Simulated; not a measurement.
The numbers below are computed, except where a source is named.
Fe16+, 10 electrons, occupied as [Ne] (the NIST ground configuration).

Level of theory: Dirac Kohn-Sham, PBEsol, spin-unpolarised, spherical densities, point nucleus (a radial shooting solver on a logarithmic mesh with Libxc functionals).

Energy parts (eV):
| part | energy |
|---|---|
| total | -31223.582 |
| kinetic | 31697.971 |
| electron-nucleus | -68334.200 |
| Hartree | 6490.310 |
| exchange-correlation | -1077.663 |

Orbitals (lengths in bohr, moments of r in powers of bohr; <r^-3> diverges for s and p1/2; r(max) is where P^2 peaks):
orbital  occ.  eigenvalue (eV)   r(max)     <r^2>  <r^-3>      <r>  small-component weight
1s1/2       2        -7539.633  0.03828  0.004594       -  0.05845                8.74e-03
2s1/2       2        -1334.656   0.2209   0.08103       -   0.2624                1.66e-03
2p1/2       2        -1227.717   0.1762   0.06392       -   0.2286                1.64e-03
2p3/2       4        -1214.747   0.1787   0.06540   486.4   0.2314                1.62e-03
3s1/2       0        -503.6135   0.6211    0.4956       -   0.6605                5.71e-04
3p1/2       0        -470.8916   0.6030    0.4808       -   0.6462                5.49e-04
3p3/2       0        -467.9745   0.6075    0.4870   109.6   0.6504                5.45e-04
3d3/2       0        -423.1522   0.5013    0.4020   15.45   0.5904                4.79e-04
3d5/2       0        -422.6061   0.5024    0.4034   15.22   0.5915                4.78e-04

The highest occupied level is 2p3/2 at -1214.7 eV. The density falls to 0.001 e/bohr^3 at r = 0.89 bohr. For comparison, the ionisation energy in NIST's Atomic Spectra Database is 1263 eV (semi-empirical). In exact Kohn-Sham theory the highest level is minus the ionisation energy, but local and semilocal functionals leave it too shallow, through self-interaction and a potential that decays too fast; potentials with the right tail come closer. Summed over all electrons, <r^2> = 0.5607 bohr^2, which gives a Langevin (diamagnetic) susceptibility term of -0.444 x 10^-6 cm^3/mol.

Run time: the calculation behind this took 0.05 s of wall time on one thread (processor not recorded).
